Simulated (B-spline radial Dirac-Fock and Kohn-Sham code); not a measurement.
**Radiative decay of the K hole in Lr²⁺**

System: the Lr²⁺ ion in the configuration [Rn] 5f14 7s1.

Level of theory: one-electron (LDA, Dirac) transition rates at Dirac-Fock energies; a B-spline atomic structure program.

```
        line  multipole  energy (eV)  width (meV)  share (%)
        K-L1         M1     122865.0          395      0.278
  Kα2 (K-L2)         E1     123854.3        43600       30.7
  Kα1 (K-L3)         E1     130599.3        65700       46.2
        K-M1         M1     145022.5          128     0.0899
  Kβ3 (K-M2)         E1     145475.6         7610       5.35
  Kβ1 (K-M3)         E1     147086.9        15500       10.9
Kβ5'' (K-M4)         E2     147778.8          344      0.242
 Kβ5' (K-M5)         E2     148077.7          364      0.256
        K-N1         M1     150772.1         38.9     0.0274
Kβ2'' (K-N2)         E1     150984.5         1960       1.38
 Kβ2' (K-N3)         E1     151431.1         4240       2.98
        K-N4         E2     151762.1          110     0.0773
        K-N5         E2     151840.0          117     0.0825
        K-O2         E1     152528.0          523      0.368
        K-O3         E1     152644.2         1130      0.792
        K-O4         E2     152777.6         26.5     0.0186
        K-O5         E2     152794.9         27.8     0.0196
        K-P2         E1     152912.4         92.0     0.0647
        K-P3         E1     152932.1          173      0.122
```

The listed lines hold 100.0 % of the radiative rate. The radiative width is 142 eV in the length form and 145 eV in the velocity form; the two differ because the transition energies are not eigenvalue differences of the potential that gave the orbitals. Kα2/Kα1 is 0.664 and Kβ/Kα is 0.296.

Values without a named source are computed, but for edge energies of neutral atoms, which are taken from tables.
